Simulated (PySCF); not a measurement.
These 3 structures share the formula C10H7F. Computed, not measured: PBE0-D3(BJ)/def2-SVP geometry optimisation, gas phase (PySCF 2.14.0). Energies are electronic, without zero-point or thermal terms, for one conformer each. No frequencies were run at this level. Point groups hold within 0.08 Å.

Problem. Rank from lowest to highest electronic energy at this level (kJ/mol).
A. `C(/F)=C1\C=Cc2c1cccc2`
B. 1-fluoronaphthalene (`Fc1cccc2ccccc12`)
C. 2-fluoronaphthalene (`Fc1ccc2ccccc2c1`)

Solution. B (0.0), C (1.7), A (107.1).

As drawn, the highest has a C=C bond outside aromatic rings, which the lowest lacks. Neighbours about 10 kJ/mol apart or less (Fc1cccc2ccccc12 and Fc1ccc2ccccc2c1) can change places with a better method, another conformer or zero-point energy.

```csv
SMILES,E (Eh),E rel (kJ/mol),dipole (D),point group,"A, B, C (MHz)"
Fc1cccc2ccccc12,-484.25011,0.0,1.24,Cs,"1924, 1125, 709.8"
Fc1ccc2ccccc2c1,-484.24944,1.7,1.44,Cs,"2853, 808.1, 629.7"
F/C=C1/C=Cc2ccccc21,-484.20931,107.1,1.15,Cs,"1942, 1014, 666.3"
```

Problem. As an exercise, what shares would exp(−E/RT) give at 500 K from these electronic energies alone (no entropy, no degeneracies)?

Solution. RT = 4.157 kJ/mol: Fc1cccc2ccccc12 60.4 %, Fc1ccc2ccccc2c1 39.6 %, F/C=C1/C=Cc2ccccc21 under 0.1 %.

Time and hardware: 3 timed runs behind this (PBE0-D3(BJ)/def2-SVP geometry optimisation; inputs of 18 atoms) took 89 s to 7 min of wall time each, on one thread of AMD EPYC 9R14 or Arm Neoverse N1 (where recorded). Some hosts were shared with other jobs, which can slow a run.
